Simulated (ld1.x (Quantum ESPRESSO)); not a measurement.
**Pseudopotential generation for ytterbium: ultrasoft, LDA (PZ), scalar-relativistic.**

ld1.x (Quantum ESPRESSO) 7.5 input, shortened:

```
&input
   title='Yb', zed=70., rel=1, dft='PZ', iswitch=3,
   config='[Xe] 4f13 5d0 6s0 6p0'
 /
 &inputp
   pseudotype=3, tm=.true., lloc=-1, rcloc=0.85,
   nlcc=.true., new_core_ps=.true., rcore=0.35,
   which_augfun='PSQ', rmatch_augfun_nc=.true.
 /
8
5S  1  0   2.00   0.00  1.60  1.80  0.0
6S  2  0   0.00   0.00  1.60  1.80  0.0
5P  2  1   6.00   0.00  1.80  2.30  0.0
6P  3  1   0.00   0.00  1.80  2.30  0.0
5D  3  2   0.00   0.00  2.70  3.10  0.0
5D  3  2   0.00  -0.35  2.70  3.10  0.0
4F  4  3  13.00   0.00  0.55  0.60  0.0
4F  4  3   0.00   0.25  0.55  0.60  0.0
 &test
   configts(1)='4f13 5s2 5p6 5d0 6s0 6p0'
 /
```

All-electron outer shells of the reference configuration (LDA (PZ), scalar-relativistic, ld1.x):

```csv
shell,level (eV),outermost node (bohr),outermost maximum (bohr)
4p,-371.79,0.26,0.48
4d,-211.79,0.24,0.49
5s,-86.07,0.58,1.07
5p,-57.39,0.62,1.21
4f,-36.35,–,0.48
5d,-25.29,0.70,1.67
6s,-24.23,1.41,2.62
6p,-17.83,1.66,3.16
```

(1) Does the generator finish with these settings?

Answers

(1) No. ld1.x (Quantum ESPRESSO) 7.5 stopped with "find_q: too many iterations": no Bessel wave vectors were found that match the logarithmic derivative at the chosen radius.

Cost: the run behind this lasted 0.2 s of wall time on one thread (processor not recorded).
